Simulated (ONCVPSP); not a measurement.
## Hardness and transferability of assorted potentials

Generated with ld1.x 7.5 (TM, RRKJ, ultrasoft, PAW), atompaw 4.2 or ONCVPSP 4.0.1. The cutoff is in Ry: for ld1.x and atompaw files where the sum of valence levels is converged to 10 mRy in a Bessel basis, for ONCV files where the hardest occupied wave has 1 mHa per electron of residual kinetic energy. The error is the largest all-electron minus pseudo excitation energy over each file’s own four to seven test configurations (ionisations up to +4, promotions, holes and added fractions of an electron), all of which were solved. The labels leave out finer settings (local radius, basis sizes, second energies), which also bear on the numbers. Spin-polarised tests are not counted. The rows are a selection from randomly drawn settings: files with unsolved tests, undetermined cutoffs or missed reference levels are left out.

A true bound ghost makes a file unfit for plane-wave use even where its test errors are small: the radial tests pick states by their node count and pass the ghost by.

```csv
element,potential,cutoff (Ry),largest error (meV),bound ghosts
Ti,"ONCV, PBE, scalar-relativistic, rc 2.00/2.00/1.90 (spd), local smoothed, core correction yes, reference 3s2 3p6 3d2 4s1.5 4p0.5, qcut 5.8/8.6/9.3, projectors 2/2/3",58,+10,none
Te,"ONCV, PBE, fully relativistic, rc 1.00/1.05/1.10 (spd), local smoothed, core correction no, reference 4s2 4p6 4d10 5s2 5p4, qcut 11.1/11.6/16.4, projectors 2/2/2",117,+3.5,none
Ba,"ONCV, PBEsol, scalar-relativistic, rc 3.00/3.00/3.00 (spd), local d, core correction yes, reference 5s2 5p6 6s2, qcut 4.7/5.1/3.4, projectors 2/2/0",12,-8.3,none
Bi,"ONCV, PBE, scalar-relativistic, rc 1.95/2.45/2.50 (spd), local smoothed, core correction no, reference 6s2 6p2, qcut 3.1/3.4/3.2, projectors 3/2/1",50,+81,none
Ra,"ONCV, PBE, scalar-relativistic, rc 1.75/2.80/2.90 (spd), local smoothed, core correction yes, reference 6s2 6p6, qcut 3.9/4.2/3.9, projectors 2/2/1",86,-30,s
Ra,"ONCV, PBEsol, fully relativistic, rc 2.85/2.45/2.65 (spd), local smoothed, core correction yes, reference 6s2 6p6 7s2, qcut 3.8/3.1/3.3, projectors 2/2/3",24,-2.0,none
```

Fill in the row for Tb: ONCV, LDA (Perdew-Wang 92), scalar-relativistic, rc 2.45/2.75/2.85 (spd), local smoothed, core correction yes, reference 5s2 5p6 5d1 6s1.5 6p0.5, qcut 4.4/5.4/4.9, projectors 2/2/1.

cutoff 16 Ry, largest error -776 meV, bound ghosts: none.

Cost: 7 timed runs behind this took 4.4 to 9.2 s of wall time each (median 5.2 s), on one thread (processor not recorded).
